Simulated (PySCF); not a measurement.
Metal series [M(NH3)6]3+, each in one or more spin states. Gas-phase values, no solvent. Multiplicities are imposed; where one is given, others were not computed.

Method: B3LYP-D3(BJ)/def2-TZVP // BP86-D3(BJ)/def2-SVP (PySCF 2.14.0). B3LYP has the VWN-RPA correlation part, as in Gaussian. 

| species | mean distance from the central atom to its bonded neighbours (Å) | coordination number | charge on the central atom (Mulliken) (e) |
|---|---|---|---|
| M = Sc, multiplicity 1 | 2.311 | 6 | 1.08 |
| M = Fe, multiplicity 2 | 2.082 | 6 | 0.43 |
| M = Ir, multiplicity 1 | 2.147 | 6 | 0.73 |
